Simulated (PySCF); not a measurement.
Two species compared at the same levels of theory.

First species: C₅H₃FO.
SMILES: `CC#CC(F)=C=O`

Second species: C₄H₅F₃.
SMILES: `FC(F)(F)C1CC1`

Levels: CAM-B3LYP/def2-SVPD for dipole moment, HOMO energy, LUMO energy, HOMO–LUMO gap, static isotropic polarisability and electronic spatial extent ⟨r²⟩ about the centre of nuclear charge; TDDFT CAM-B3LYP/def2-SVPD for lowest singlet excitation; TDA CAM-B3LYP/def2-SVPD for lowest triplet excitation (Tamm–Dancoff); GFN2-xTB for rotational constant A and rotational constant C. Geometries: GFN2-xTB. All species are isolated and taken at one optimised geometry, non-relativistic unless stated; the electronic structure was computed with PySCF and density fitting.

The conformers computed, where there is a choice (atom-mapped SMILES and torsion angles):
- `[F:1][C:2]([F:3])([F:4])[CH:5]1[CH2:6][CH2:7]1`: F1–C2–C5–C6 -35°

Values for the first species:

* Dipole moment: 2.48 D
* HOMO energy: -7.82 eV
* LUMO energy: -1.24 eV
* HOMO–LUMO gap: 6.58 eV
* Lowest singlet excitation: 2.35 eV
* Lowest triplet excitation (Tamm–Dancoff): 1.97 eV
* Static isotropic polarisability: 66.4 au
* Electronic spatial extent ⟨r²⟩ about the centre of nuclear charge: 978 bohr²
* Rotational constant A: 4.960 GHz
* Rotational constant C: 1.099 GHz

Estimate the same properties for the second species, and the change in each.

| property | first | second | second less first |
| --- | --- | --- | --- |
| dipole moment | 2.48 D | 2.79 D | +0.31 D |
| HOMO energy | -7.82 eV | -10.75 eV | -2.93 eV |
| LUMO energy | -1.24 eV | 1.35 eV | +2.59 eV |
| HOMO–LUMO gap | 6.58 eV | 12.10 eV | +5.52 eV |
| lowest singlet excitation | 2.35 eV | 8.83 eV | +6.48 eV |
| lowest triplet excitation (Tamm–Dancoff) | 1.97 eV | 8.64 eV | +6.67 eV |
| static isotropic polarisability | 66.4 au | 48.0 au | -18.4 au |
| electronic spatial extent ⟨r²⟩ about the centre of nuclear charge | 978 bohr² | 666 bohr² | -312 bohr² |
| rotational constant A | 4.960 GHz | 4.478 GHz | -0.482 GHz |
| rotational constant C | 1.099 GHz | 2.013 GHz | +0.914 GHz |

On the first: 1 of the 8 computed singlets lies in the visible range (750 to 380 nm, 1.65 to 3.26 eV), with an oscillator strength of 0.000. In atomic units the dipole is 0.98 e·bohr (1 au = 2.5417 D). GFN2-xTB frequencies show an imaginary mode (38i cm⁻¹), so this geometry is no minimum at that level.

On the second: The principal polarisabilities are 44.1, 47.7 and 52.3 au; their mean is the isotropic value. The polarisability is 7.12 Å³ as a volume (1 au = 0.148185 Å³), or 0.86 au for each of the 56 electrons.

Of two timed runs behind this (TDDFT CAM-B3LYP/def2-SVPD; inputs of 10 to 12 atoms), the shorter took 33 s of wall time and the longer 34 s, on one thread of Arm Neoverse N1 (where recorded). Some hosts were shared, so the times are rough.
